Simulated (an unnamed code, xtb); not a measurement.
One start relaxed at several levels (xtb for GFN2-xTB, else the unnamed code in def2-TZVP; the unnamed code runs restricted): Ge2H10Si2 (intended: SMILES [GeH3][SiH2][SiH2][GeH3]), torsions set: Ge1-Si2-Si3-Ge4 = -60 deg, H5-Ge1-Si2-Si3 = 0 deg, Si2-Si3-Ge4-H12 = 0 deg.

```xyz
14

Ge     2.0505    -0.6952    -0.7999
Si    -0.0580    -1.5222    -0.3344
Si    -1.5160     0.1668    -0.3315
Ge    -0.8931     1.6958     1.2874
H      1.9711     0.8393    -1.0033
H      2.9970    -1.0163     0.3847
H      2.5898    -1.3671    -2.0883
H     -0.0542    -2.1721     0.9843
H     -0.4406    -2.4956    -1.3677
H     -2.8590    -0.3482    -0.0269
H     -1.5196     0.8169    -1.6502
H      0.3913     1.1950     1.9956
H     -0.6235     3.0704     0.6242
H     -2.0355     1.8325     2.3259
```
Charge 0, spin multiplicity 1.

The start has about C2 symmetry, which a relaxation tends to keep; saddle points are then followed down their imaginary modes, and whether a run stops on one can hang on numerical noise. Bonds are judged by distance (1.2 times the sum of covalent radii, 1.32 for bridging hydrogen, 1.5 where pieces are held stiffly; atoms across a flat four-ring of two O, N, S or halogen bridges, and doubly bridged s-block atoms, are not joined).

```json
[
 {"level": "GFN2-xTB", "first stationary point": "first-order saddle, 33i cm⁻¹", "lowering from it (kcal/mol)": "0.2", "final structure": "same bonds", "point group": "C1", "Ge–Si bonds (Å)": "2.342", "Si–Si bonds (Å)": "2.329", "Ge–H bonds (Å)": "1.501 to 1.502", "lowest mode (cm⁻¹)": "11", "rough cost (core-s, shared machine)": "-"},
 {"level": "PBE", "first stationary point": "minimum", "lowering from it (kcal/mol)": "0.0", "final structure": "same bonds", "point group": "C2", "Ge–Si bonds (Å)": "2.394", "Si–Si bonds (Å)": "2.349", "Ge–H bonds (Å)": "1.548", "lowest mode (cm⁻¹)": "23", "rough cost (core-s, shared machine)": "500"},
 {"level": "PBE0", "first stationary point": "minimum", "lowering from it (kcal/mol)": "0.0", "final structure": "same bonds", "point group": "C2", "Ge–Si bonds (Å)": "[?]", "Si–Si bonds (Å)": "[?]", "Ge–H bonds (Å)": "[?]", "lowest mode (cm⁻¹)": "23", "rough cost (core-s, shared machine)": "1000"}
]
```

Task: Estimate the withheld PBE0 entries.

Result: 
- PBE0, Ge–Si bonds (Å): 2.383
- PBE0, Si–Si bonds (Å): 2.340
- PBE0, Ge–H bonds (Å): 1.538

PBE: Another start of this set ends 0.22 kcal/mol lower at this level (same bonds; that end against this one: another conformation, Ge–Si–Si–Ge torsions 180° against 67°; C2h).
PBE0: Another start of this set ends 0.18 kcal/mol lower at this level (same bonds; that end against this one: another conformation, Ge–Si–Si–Ge torsions 180° against 62°; C2h).
